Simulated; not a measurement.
Computed with an electronic-structure code on PBE0-D4/def2-TZVP structures; ΔE is electronic, products minus reactants. CCSD(T)/CBS adds triple-zeta CCSD(T) − MP2 to the extrapolated MP2 energy (def2 sets, frozen cores). This one scheme is used for every species. DFT in def2-TZVPP. HSE06 is defined as in plane-wave codes. For Ga outer-core shells are correlated without core-valence functions, which leaves a few kJ/mol of doubt a bond. Scalar relativity is left out up to krypton. Each species was taken in one conformer, which may not be the lowest.

Consider the formal exchange of groups at a C–O bond: `OC([SiH3])[SiH3]` + `[GaH3]` → `[SiH3][CH]([SiH3])[GaH2]` + H₂O.

| level | ΔE (kJ/mol) | difference from CCSD(T)/CBS |
| --- | --- | --- |
| LDA (SPW92) | -131.1 | 25.8 |
| revPBE-D4 | -135.1 | 21.8 |
| r2SCAN-D4 | -140.5 | 16.4 |
| CAM-B3LYP-D4 | -129.2 | 27.7 |
| r2SCAN | -138.9 | 18.0 |
| HSE06 | -137.0 | 19.9 |
| HF/def2-TZVPP | -124.1 | 32.8 |
| CCSD/def2-TZVPP | -146.3 | 10.6 |
| CCSD(T)/def2-TZVPP | -148.9 | 8.0 |
| HF/CBS(def2) | -123.6 | 33.3 |
| CCSD(T)/CBS | -156.9 | 0 |

Largest T1 diagnostic among the species: 0.013.

In def2-TZVPP, CCSD(T) changes the Hartree–Fock value by −24.8 kJ/mol (the triples alone add −2.6 kJ/mol) and MP2 changes it by −38.5 kJ/mol. At CCSD(T), def2-SVP lies +32.8 kJ/mol from the extrapolated value and def2-TZVPP +8.0 kJ/mol. Leaving LDA and LC-ωPBE aside and taking each functional with its dispersion term where it has one, the values, not all of them listed here, spread over 22.9 kJ/mol, from PBE-QIDH to BLYP-D4.

CCSD(T)/CBS has its own doubt, a few kJ/mol and more with outer-core shells, so smaller differences from it don't rank the levels.

Wall-clock times of runs on species here (3 to 13 atoms): revPBE-D4/def2-TZVPP single point (4 runs), 0.2 to 3.2 s each; CCSD(T)/def2-SVP single point (4 runs), 0.15 to 9.5 s each; B3LYP-D4/def2-TZVPP single point (4 runs), 0.25 to 9 s each; PBE0-D4/def2-TZVP vibrational analysis (4 runs), 0.8 s to 3.9 min each. They ran on 2 to 4 threads of Arm Neoverse V2 or Intel Xeon Platinum 8488C (where recorded). Some hosts were shared, so the times are rough. The program was a development build.
